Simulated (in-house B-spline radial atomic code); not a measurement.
**Binding energies in Hs VIII (Hs7+)**

NIST's tabulated ground configuration is [Rn] 5f14 6d1; each binding energy is the energy of the ion with one electron taken from that subshell, relaxed, less that of the parent. Computed with an all-electron radial atomic-structure program (B-spline basis): Dirac-Hartree-Fock, average of configuration, Fermi nucleus of rms radius 5.96664 fm. Energies include first-order Breit, QED and recoil terms.

```
subshell  X-ray name  binding energy (eV)   -ε (eV)  relaxation (eV)
      1s           K               173131  174571.9            122.4
      2s          L1              34864.9   35139.8             72.1
   2p1/2          L2              33807.4   34097.6             79.6
   2p3/2          L3              25089.8   25259.2             68.9
      3s          M1               9395.5    9481.5             41.4
   3p1/2          M2               8904.1    8993.4             43.5
   3p3/2          M3               6799.5    6858.5             37.7
      4s          N1               2732.1    2764.2             20.2
   4p1/2          N2               2497.7    2530.0             20.6
   4p3/2          N3               1902.8    1925.1             17.5
   4f5/2          N6                963.7     982.8             18.9
   4f7/2          N7                935.5     953.6             18.5
      5s          O1                761.3     772.6              8.1
   5p1/2          O2                658.2     669.1              7.9
   5p3/2          O3                496.1     503.2              6.1
      6s          P1                205.8     208.0              1.5
   6p1/2          P2                167.6     169.5              1.3
   5f5/2           -                  143     146.4              3.6
   5f7/2           -                138.6     141.7              3.4
   6p3/2          P3                  133     134.0              0.8
      6d           -                89.09     89.42             0.32
```

Relaxation = -ε minus the binding energy without Breit, QED and recoil terms.

Emission lines follow as differences of binding energies, with λ = 12398.42 eV·Å / E:

```
 line       holes  energy (eV)  wavelength (Å)
 K-L3  1s → 2p3/2     148041.0         0.08375
 K-L2  1s → 2p1/2     139323.4         0.08899
 K-M3  1s → 3p3/2     166331.3        0.074541
L1-M3  2s → 3p3/2      28065.4         0.44177
L3-M1  2p3/2 → 3s      15694.3            0.79
```

Task: What screening constant σ does Moseley's law, E = (3/4)·13.6057 eV·(Z - σ)², need for K-L3?

Result: σ = -12.45.

Moseley's non-relativistic formula needs a falling, then negative, screening constant for heavy elements, because relativity binds the 1s electron more strongly than the formula allows.

Task: What does it cost to remove both a 3p1/2 and a 4f5/2 electron?

Result: 9931.9 eV, which is 64.05 eV more than the two single binding energies together.

Task: What does it cost to remove both a 4s and a 4f5/2 electron?

Result: 3750.8 eV, which is 54.94 eV more than the two single binding energies together.

Task: What does it cost to remove both a 1s and a 4f7/2 electron?

Result: 174120 eV, which is 58.59 eV more than the two single binding energies together.

Time and hardware: 41 timed runs behind this needed 0.71 to 0.91 s of wall time each (median 0.81 s), on one thread (processor not recorded).
